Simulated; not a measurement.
The structure below was handed to an optimiser as a first guess. GeH2 (intended: SMILES [GeH2]), bond Ge1-H2 stretched by 0.5 A.

```xyz
3

Ge     0.0855     0.1105     0.8986
H     -0.0686    -1.3255    -0.6337
H     -0.0169     1.2151    -0.2649
```
Charge 0, spin multiplicity 1.

### Question
Where does a relaxation with PBE-D3(BJ)/def2-TZVP, restricted take it?

### Answer
After 7 energy evaluations the energy has fallen by 18.6 kcal/mol and the intended bonds are there. Against the start: Newly counted as bonds: Ge1–H2 (2.11 → 1.61 Å). The end point (C2v): minimum.

Final geometry:
Bonds (Å): Ge1–H2 1.610, Ge1–H3 1.610; angles (°): H2–Ge1–H3 89.9.

Bonds are judged by distance (1.2 times the sum of covalent radii, 1.32 for bridging hydrogen, 1.5 where pieces are held stiffly; atoms across a flat four-ring of two O, N, S or halogen bridges, and doubly bridged s-block atoms, are not joined).
